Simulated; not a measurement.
One change: `C[O][Mo]([OH])([Cl])([O]C)([O]C)[O]C` becomes `C[O][Mo]([OH])([OH])([O]C)([O]C)[O]C`.

PBE0-D4/def2-TZVP geometries, multiplicity 1. Each molecule was computed in one conformer, which needn't be the lowest.

Elements past krypton have def2 core potentials.

| property | `C[O][Mo]([OH])([Cl])([O]C)([O]C)[O]C` |
| --- | --- |
| HOMO energy (PBE/def2-TZVPP) / eV | -6.35 |
| HOMO–LUMO gap (PBE/def2-TZVPP) / eV | 3.01 |
| size of the dipole moment (B3LYP/def2-TZVPP) / D | 1.67 |
| HOMO energy (ωB97M-V/def2-TZVPP) / eV | -10.09 |
| LUMO energy (B3LYP/def2-TZVPP) / eV | -3.00 |
| HOMO–LUMO gap (PBE0/def2-TZVPP) / eV | 4.97 |

(1) Give the same properties after the change, and the shifts. (An estimate is asked.)

## Answers

(1) The program gave:
```tsv
property	`C[O][Mo]([OH])([OH])([O]C)([O]C)[O]C`	shift
HOMO energy (PBE/def2-TZVPP) / eV	-6.26	0.09
HOMO–LUMO gap (PBE/def2-TZVPP) / eV	3.35	0.34
size of the dipole moment (B3LYP/def2-TZVPP) / D	1.52	-0.15
HOMO energy (ωB97M-V/def2-TZVPP) / eV	-10.20	-0.11
LUMO energy (B3LYP/def2-TZVPP) / eV	-2.58	0.42
HOMO–LUMO gap (PBE0/def2-TZVPP) / eV	5.44	0.47
```

With PBE0 the HOMO falls by 0.05 eV and the LUMO rises by 0.43 eV, so the gap widens by about 0.48 eV. PBE moves the HOMO by 0.09 eV and ωB97M-V by -0.11 eV. Dipoles are sizes alone; their direction can turn.

B3LYP here is the variant with VWN-RPA as its local correlation; programs differ in this.

Wall times of runs on species here (24 to 25 atoms): PBE0-D4/def2-TZVPP single point (2 runs), 2.6 to 3.4 s each; B97M-V/def2-TZVPP single point (2 runs), 3.3 to 3.7 s each; wB97M-V/def2-TZVPP single point (2 runs), 4.6 to 4.9 s each; PBE0-D4/def2-TZVP relaxation (2 runs), 27 to 34 s each. They ran on one NVIDIA H100 GPU, with 11 threads of AMD EPYC 7R13. The hosts were shared with other jobs. The program was a development build.
